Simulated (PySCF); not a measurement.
Positional isomers: silole methyl. Isolated molecules, 0 K electronic values unless said otherwise. Strings in code marks are SMILES.

The dipole moment from two functionals at the same geometries (PBE0-D3(BJ)/def2-TZVP), both in PySCF: PBE-D3(BJ)/def2-TZVP and ωB97X-D3(BJ)/def2-TZVP. 

| species | PBE-D3(BJ)/def2-TZVP (D) | ωB97X-D3(BJ)/def2-TZVP (D) |
|---|---|---|
| `CC1=CC=C[SiH2]1` | 0.69 | 0.68 |
| `C1=CC(=C[SiH2]1)C` | 1.20 | 1.20 |
| `C[SiH]1C=CC=C1` | 0.63 | 0.60 |

Over these rows, drawn at random from the members with no instability flagged (it was tested for open shells, ions and some series alone), PBE minus ωB97X-D3(BJ): mean +0.01 D, from 0.00 D to +0.03 D.
